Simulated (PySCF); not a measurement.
Core binding energy against partial charge

Compound: 1-methyl-1,4-cyclohexadiene, C₇H₁₀.
SMILES with atom numbers: `[CH3:1][C:2]1=[CH:3][CH2:4][CH:5]=[CH:6][CH2:7]1`

Binding energies: delta-SCF UKS SCAN, pcX-2 on the ionised atom, pcseg-1 elsewhere, spin-free X2C in PySCF. Charges: PBE0/pcSseg-1 ground-state density, for the ionised atom.

```tsv
atom	environment	C 1s (eV)	Mulliken (e)	IAO (e)	Hirshfeld (e)	ESP (e)
C3	alkene CH carbon	289.75	-0.109	-0.171	-0.060	-0.321
C5	alkene CH carbon	290.02	-0.173	-0.153	-0.052	-0.195
C6	alkene CH carbon	290.03	-0.169	-0.154	-0.053	-0.270
C2	fully substituted alkene carbon	290.12	-0.395	+0.012	+0.004	+0.253
C1	allylic carbon	290.59	-0.166	-0.412	-0.116	-0.724
C4	allylic carbon	290.60	-0.101	-0.267	-0.071	+0.038
C7	allylic carbon	290.61	-0.067	-0.268	-0.070	+0.017
```

Question: How well does each charge scheme correlate with the binding energies over these sites?

Answer: Mulliken: r = 0.27, slope 0.9 eV per e; ESP: r = 0.00, slope 0.0 eV per e; Hirshfeld: r = -0.52, slope -5.1 eV per e; IAO: r = -0.66, slope -1.8 eV per e. On 7 points no scheme stands out.

Question: The point-charge model writes a binding energy as kq + V + constant, with V the potential of the other atoms' charges at the site. What does it give with the Mulliken charges?

Answer: V = Σ 14.40 eV Å × q/r over all other atoms: -1.84 eV at C3, +0.04 eV at C5, -0.07 eV at C6, +0.92 eV at C2, +1.53 eV at C1, +0.52 eV at C4, -0.77 eV at C7. Fitting binding energy − V to q gives k = 6.0 eV per e and leaves an rms residual of 0.67 eV, against 0.31 eV for the fit on q alone. The model has no term for differences in relaxation between sites.

Geometry: PBE0-D3(BJ)/def2-SVP; no solvent, vibrations or thermal averaging.

Run times: of two timed runs behind this (inputs of 17 atoms), the shorter took 19 s of wall time and the longer 96 s, on one thread (processor not recorded). Among them: PBE0/pcSseg-1 NMR shielding, 19 s.
